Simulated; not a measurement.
Species: Rn. Configuration: [Rn]. All-electron calculation, scalar-relativistic Kohn-Sham, LDA (Slater exchange, Perdew-Wang correlation), spin-unpolarised, spherical densities, finite nucleus; Fermi nuclear charge, rms radius 5.6915 fm. Program: a radial shooting solver on a logarithmic mesh with Libxc functionals.

Local quantities along the radius. ELF = 1/(1 + alpha^2) is the electron localisation function; alpha = (tau - tau_W)/tau_unif compares the Pauli kinetic energy density with that of the uniform gas; 4 pi r^2 rho is in e/bohr; -r V(r) is the screened charge that the Kohn-Sham potential presents (atomic units). tau is taken from the large components.

r (bohr),ELF,alpha,4 pi r^2 rho,-r V(r)
0.000689,1.000,0.01984,9.179,85.61
0.0008151,1.000,0.02067,11.68,85.53
0.0009642,1.000,0.02172,14.81,85.44
0.001131,0.999,0.02298,18.47,85.35
0.001338,0.999,0.02464,23.16,85.22
0.001583,0.999,0.02675,28.84,85.08
0.001873,0.999,0.02947,35.63,84.91
0.002216,0.999,0.03301,43.61,84.70
0.002621,0.999,0.03768,52.79,84.47
0.0031,0.998,0.04397,63.07,84.18
0.003638,0.997,0.05213,73.68,83.87
0.004304,0.996,0.06409,85.25,83.49
0.005091,0.993,0.08139,96.61,83.05
0.006023,0.989,0.1072,106.9,82.53
0.007124,0.979,0.1469,115.1,81.93
0.008428,0.958,0.2100,120.3,81.24
0.00997,0.911,0.3124,121.7,80.45
0.0117,0.820,0.4686,119.6,79.59
0.01384,0.659,0.7191,114.9,78.56
0.01637,0.476,1.049,109.8,77.39
0.01937,0.357,1.341,107.6,76.06
0.02291,0.340,1.392,111.3,74.55
0.0271,0.424,1.166,122.6,72.86
0.03206,0.571,0.8666,139.4,70.97
0.03762,0.691,0.6682,155.5,68.96
0.0445,0.742,0.5892,165.0,66.63
0.05264,0.702,0.6519,161.9,64.07
0.06227,0.558,0.8898,148.0,61.27
0.07367,0.392,1.246,133.7,58.24
0.08714,0.359,1.337,131.0,54.98
0.1031,0.492,1.016,142.5,51.51
0.121,0.653,0.7288,155.2,48.03
0.1431,0.709,0.6409,152.5,44.23
0.1693,0.595,0.8252,128.8,40.32
0.2002,0.358,1.340,101.1,36.34
0.2369,0.312,1.484,91.69,32.33
0.2802,0.522,0.9563,101.5,28.34
0.3315,0.697,0.6594,108.4,24.46
0.389,0.703,0.6500,96.10,21.02
0.4601,0.556,0.8935,69.05,17.76
0.5443,0.350,1.362,45.58,14.86
0.6439,0.351,1.359,34.63,12.29
0.7617,0.558,0.8903,30.78,10.02
0.901,0.663,0.7126,26.11,8.030
1.066,0.586,0.8402,19.14,6.329
1.251,0.432,1.146,12.94,4.977
1.48,0.357,1.343,8.751,3.821
1.75,0.456,1.093,6.512,2.906
2.07,0.639,0.7515,5.010,2.195
2.449,0.736,0.5994,3.587,1.654
2.897,0.722,0.6198,2.248,1.254
3.427,0.614,0.7932,1.198,0.9620
4.022,0.424,1.165,0.5551,0.7497
4.758,0.198,2.012,0.2021,0.5671
5.628,0.057,4.077,0.05798,0.4101
6.658,0.010,9.943,0.01264,0.2757
7.876,0.001,30.04,0.002011,0.1681
9.316,0.000,115.9,0.0002230,0.09065

On this mesh the ELF has minima near r = 0.023, 0.087, 0.24, 0.54, 1.5 bohr, which separate the shells, and maxima near 0.045 (0.74), 0.14 (0.71), 0.39 (0.70), 0.90 (0.66), 2.4 (0.74).

Timing: the run behind this took 6.5 s (wall time) on one thread (processor not recorded).
